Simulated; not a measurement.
Ligand exchange: Sn(CH3)Br + C4H11N → Sn(CH3)(NH2) + C4H9Br

Species: Sn(CH3)Br, singlet; C4H11N (tert-butylamine) `CC(C)(C)N`, singlet; Sn(CH3)(NH2), singlet; C4H9Br (2-bromo-2-methylpropane) `CC(C)(C)Br`, singlet. The partners trade Br for NH2: Sn–Br and C–NH2 bonds give way to Sn–NH2 and C–Br.

Shapes, held fixed at every level: PBE0-D4/def2-TZVP. Flexible molecules stand in one conformer, not always the lowest. Programs: an electronic-structure code. The zero-point and thermal change to 298 K, harmonic and unscaled (PBE0-D4/def2-TZVP), is -5.0 kJ/mol.

```csv
level,kind,ΔH(298 K) (kJ/mol),less CCSD(T)/def2-TZVPP
HF/def2-TZVPP,Hartree–Fock,+102.3,+31.7
B3LYP-D4/def2-TZVPP,global hybrid,+79.2,+8.6
r2SCAN0-D4/def2-TZVPP,global hybrid,+85.0,+14.4
wB97X-V/def2-TZVPP,range-separated hybrid,+80.9,+10.3
MP2/def2-TZVPP,perturbation theory,+66.5,-4.1
CCSD/def2-TZVPP,coupled cluster or CI,+76.1,+5.5
CCSD(T)/def2-TZVPP,coupled cluster or CI,+70.6,0.0
```

The highest level, CCSD(T)/def2-TZVPP, gives ΔH(298 K) = +70.6 kJ/mol; the levels span +66.5 to +102.3. The column of differences is taken from that level and isn't an error. No measured value is set beside it here. For atoms past krypton def2 sets carry core potentials with scalar relativity. Relativity is left out for Br unless named. Correlated rows may include outer-core shells of Br, Sn, which these sets cover unevenly.

Time and hardware: 20 timed runs behind this (inputs of 6 to 16 atoms) took 2.7 s to 10 min of wall time each (median 10 s), on 2 to 4 threads of AMD EPYC 7R13 (where recorded), plus one NVIDIA H100 GPU for 5 of the runs. Some hosts and some GPUs were shared, so the times are rough. The program was a development build.
